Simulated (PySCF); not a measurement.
Isomers of C4H13PSi2. Computed with PBE0-D3(BJ)/def2-SVP geometry optimisation, gas phase (PySCF 2.14.0). Energies are electronic, without zero-point or thermal terms, for one conformer each. No frequencies were run at this level. Point groups hold within 0.08 Å.

Task: Order them by energy at this level, lowest first, and give relative energies in kcal/mol.
A. `[CH3:1][Si@@H:2]1[CH2:3][CH2:4][CH2:5][Si@@H:6]1[PH2:7]` with C5–Si6–P7–H -179° and 87°, C1–Si2–C3–C4 -90°, Si2–C3–C4–C5 -53°, C3–C4–C5–Si6 54°, C4–C5–Si6–P7 81°
B. `[SiH3:1][PH:2][SiH2:3][CH:4]1[CH2:5][CH2:6][CH2:7]1` with Si1–P2–Si3–C4 -75°, P2–Si3–C4–C5 72°, Si3–C4–C5–C6 140°, C4–C5–C6–C7 -18°, C5–C6–C7–C4 18°, Si3–C4–C7–C6 -141°

Result: A (0.0), B (30.3).

As drawn, the lower has an Si–Si bond, which the higher lacks; the higher has a four-membered ring, which the lower lacks.

```tsv
SMILES	E (Eh)	E rel (kcal/mol)	dipole (D)	point group	A, B, C (MHz)
C[Si@@H]1CCC[Si@@H]1P	-1079.66752	0.0	0.63	C1	1704, 1206, 891.6
[SiH3]P[SiH2]C1CCC1	-1079.61923	30.3	1.25	C1	2376, 799.6, 652.0
```

Task: How do the relative energies change in single points at KT3/pcSseg-1 (no added dispersion term) on the same geometries?

Result: 
```
               SMILES  PBE0-D3(BJ)/def2-SVP (kcal/mol)  KT3/pcSseg-1 (kcal/mol)  shift
C[Si@@H]1CCC[Si@@H]1P                              0.0                      0.0    0.0
  [SiH3]P[SiH2]C1CCC1                             30.3                     30.0   -0.3
```

Each column counts from its own lowest isomer. The order is unchanged; the largest shift is 0.3 kcal/mol.

Wall times with 20 atoms in the input: KT3/pcSseg-1 NMR shielding (2 runs), 2.3 to 2.4 min each; PBE0-D3(BJ)/def2-SVP geometry optimisation (2 runs), 6.5 to 9.7 min each. They ran on one thread of Intel Xeon at 2.5 GHz. Each time covers all that its run computed. The hosts were shared with other jobs.
